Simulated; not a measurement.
Problem. Am III, configuration [Xe] 4f14 5d10 5f7 6s1 6p6 6f1 (not the ground configuration). All-electron calculation, scalar-relativistic Kohn-Sham, SCAN, spin-polarised, spherical densities, finite nucleus; open shells are filled with parallel spins first (spin-orbit coupling, left out, can overturn this in heavy ions); meta-GGA in the generalised Kohn-Sham scheme; Fermi nuclear charge, rms radius 5.9048 fm. Program: a radial shooting solver on a logarithmic mesh with Libxc functionals. Some entries of the table are withheld. Estimate them.

orbital  occ.  eigenvalue (hartree)  <1/r> (bohr^-1)  <r> (bohr)
1s up       1             -4614.067            130.0     0.01301
1s down     1             -4614.063            130.0     0.01301
2s up       1             -875.5052            30.69     0.05457
2s down     1             -875.5008            30.69     0.05457
2p up       3             -719.3776            25.17     0.05131
2p down     3             -719.3732            25.17     0.05131
3s up       1             -224.5295            11.29      0.1408
3s down     1             -224.5022            11.29      0.1408
3p up       3             -181.3554            9.744      0.1458
3p down     3             -181.3241            9.745      0.1458
3d up       5             -145.5286            8.996      0.1330
3d down     5             -145.5000            8.996      0.1330
4s up       1             -59.16865            4.931      0.3039
4s down     1             -59.14528            4.929      0.3039
4p up       3             -45.03247            4.310      0.3284
4p down     3             -45.01125            4.309      0.3284
4d up       5             -31.35028            3.890      0.3404
4d down     5             -31.32342            3.890      0.3404
4f up       7             -17.13719            3.547      0.3340
4f down     7             -17.09504            3.548      0.3338
5s up       1             -13.95700            2.237      0.6278
5s down     1             -13.87302            2.241      0.6269
5p up       3              -9.54446            1.926      0.7069
5p down     3              -9.43211            1.933      0.7053
5d up       5                   (1)            1.609      0.8236
5d down     5                   (2)            1.618      0.8212
6s up       1              -2.71417           0.9566       1.377
6p up       3              -1.66283           0.7640       1.680
6p down     3              -1.53904           0.7475       1.716
5f up       7              -0.94845            1.061       1.244
6f up       1              -0.22658           0.2040       5.890

Solution. 
(1) 5d up eigenvalue (hartree): -5.01492
(2) 5d down eigenvalue (hartree): -4.85659

Time and hardware: the run behind this needed 0.41 s (wall time) on one thread (processor not recorded).
